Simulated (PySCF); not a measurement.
A series of related molecules.

All values: wB97X-D/def2-SVPD (PySCF) at PBE0-D3(BJ)/def2-SVP geometries, gas phase, one conformer each. Core orbitals are frozen in the response; Δα² is half the sum of the squared differences of the principal polarisabilities.

Question: Rank by HOMO–LUMO gap, lowest first.
A. `CC#CP(CC)C(C)=O`
B. `CC#CP(C)CC(F)(F)F`
C. `CC#CP(CC)CP`
D. `CC#CP([SiH](C)C)C`
E. `C(C#N)CP(C#CC)C`

Answer: A (9.10 eV), D (9.64 eV), C (9.88 eV), E (10.04 eV), B (10.21 eV).

Question: Rank by HOMO energy, lowest first.
A. `CC#CP(C)C1=CC=CS1`
B. `CC#CP(C)CC(F)(F)F`
C. `C(P(CP)C#CC)C`
D. `CC#CP(C)[SiH](C)C`

Answer: B (-8.50 eV), C (-8.16 eV), A (-8.03 eV), D (-7.84 eV).

Question: Rank by polarisability anisotropy Δα, highest first.
A. `[CH3:1][C:2]#[C:3][P:4]([CH2:5][CH3:6])[C:7]([CH3:8])=[O:9]` with C3–P4–C5–C6 -74°, C3–P4–C7–C8 46°
B. `[CH3:1][C:2]#[C:3][P:4]([CH3:5])[c:6]1[cH:7][cH:8][cH:9][s:10]1` with C3–P4–C6–C7 -12°
C. `[CH3:1][C:2]#[C:3][P:4]([CH3:5])[SiH:6]([CH3:7])[CH3:8]` with C3–P4–Si6–C7 63°
D. `[CH3:1][C:2]#[C:3][P:4]([CH2:5][CH3:6])[CH2:7][PH2:8]` with C3–P4–C5–C6 -70°, C3–P4–C7–P8 69°, P4–C7–P8–H 44° and -50°

Answer: B (10.66 Å³), C (8.24 Å³), A (7.43 Å³), D (6.78 Å³).

All values together:

```json
{"SMILES": "CC#CP(C)CCC#N", "formula": "C7H10NP", "μ (D)": "4.44", "HOMO (eV)": "-8.54", "LUMO (eV)": "1.50", "α (Å³)": "17.16", "Δα (Å³)": "6.70", "electrons": "74", "α per electron (Å³)": "0.232", "ΔSCF removal energy (eV)": "8.64"}
{"SMILES": "CC#CP(CC)CP", "formula": "C6H12P2", "μ (D)": "2.03", "HOMO (eV)": "-8.16", "LUMO (eV)": "1.71", "α (Å³)": "18.94", "Δα (Å³)": "6.78", "electrons": "78", "α per electron (Å³)": "0.243", "ΔSCF removal energy (eV)": "8.21"}
{"SMILES": "CC#CP(C)CC(F)(F)F", "formula": "C6H8F3P", "μ (D)": "3.64", "HOMO (eV)": "-8.50", "LUMO (eV)": "1.71", "α (Å³)": "15.20", "Δα (Å³)": "7.64", "electrons": "86", "α per electron (Å³)": "0.177", "ΔSCF removal energy (eV)": "8.64"}
{"SMILES": "CC#CP(C)c1cccs1", "formula": "C8H9PS", "μ (D)": "2.31", "HOMO (eV)": "-8.03", "LUMO (eV)": "0.96", "α (Å³)": "20.60", "Δα (Å³)": "10.66", "electrons": "88", "α per electron (Å³)": "0.234", "ΔSCF removal energy (eV)": "8.04"}
{"SMILES": "CC#CP(C)[SiH](C)C", "formula": "C6H13PSi", "μ (D)": "1.16", "HOMO (eV)": "-7.84", "LUMO (eV)": "1.80", "α (Å³)": "19.32", "Δα (Å³)": "8.24", "electrons": "78", "α per electron (Å³)": "0.248", "ΔSCF removal energy (eV)": "7.87"}
{"SMILES": "CC#CP(CC)C(C)=O", "formula": "C7H11OP", "μ (D)": "3.40", "HOMO (eV)": "-8.13", "LUMO (eV)": "0.98", "α (Å³)": "17.27", "Δα (Å³)": "7.43", "electrons": "76", "α per electron (Å³)": "0.227", "ΔSCF removal energy (eV)": "8.20"}
```

Conformers: `[CH3:1][C:2]#[C:3][P:4]([CH3:5])[CH2:6][CH2:7][C:8]#[N:9]` with C3–P4–C6–C7 -68°, P4–C6–C7–C8 180°; `[CH3:1][C:2]#[C:3][P:4]([CH2:5][CH3:6])[CH2:7][PH2:8]` with C3–P4–C5–C6 -70°, C3–P4–C7–P8 69°, P4–C7–P8–H 44° and -50°; `[CH3:1][C:2]#[C:3][P:4]([CH3:5])[CH2:6][C:7]([F:8])([F:9])[F:10]` with C3–P4–C6–C7 -178°; `[CH3:1][C:2]#[C:3][P:4]([CH3:5])[c:6]1[cH:7][cH:8][cH:9][s:10]1` with C3–P4–C6–C7 -12°; `[CH3:1][C:2]#[C:3][P:4]([CH3:5])[SiH:6]([CH3:7])[CH3:8]` with C3–P4–Si6–C7 63°; `[CH3:1][C:2]#[C:3][P:4]([CH2:5][CH3:6])[C:7]([CH3:8])=[O:9]` with C3–P4–C5–C6 -74°, C3–P4–C7–C8 46°.

By how much does the ΔSCF value exceed −ε(HOMO) over the species that have both?

By 0.00 to 0.14 eV, 0.07 eV on average, over 6 species.

Time and hardware: 6 timed runs behind this (TDDFT wB97X-D/def2-SVPD; inputs of 18 to 21 atoms) took 2.1 to 5.1 min of wall time each (median 3.5 min), on one thread of various AMD EPYC, Arm Neoverse and Intel Xeon processors. The hosts were shared with other jobs, which can slow a run.
